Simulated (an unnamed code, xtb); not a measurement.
Molecule: CsCl, charge 0, multiplicity 1. SMILES: [Cl-].[Cs+]

Atoms: Cs1, Cl2. Bonds: Cs1-Cl2.

Optimised bond lengths (Å) and angles (degrees) at several levels: GFN-FF with xtb; GFN1-xTB with xtb; GFN2-xTB with xtb; wB97X-V/def2-TZVP with the unnamed code; MP2/def2-TZVP with the unnamed code. The MP2 run froze 9 orbitals and correlated only 4 doubly occupied ones, too few to cover the Cs 5s5p shell as well as the chloride valence shell; so large a frozen core tends to lengthen the bond.

```json
[
 {"coordinate": "Cs1-Cl2", "GFN-FF": "3.059", "GFN1-xTB": "2.804", "GFN2-xTB": "2.881", "wB97X-V/def2-TZVP": "2.953", "MP2/def2-TZVP": "3.034"}
]
```
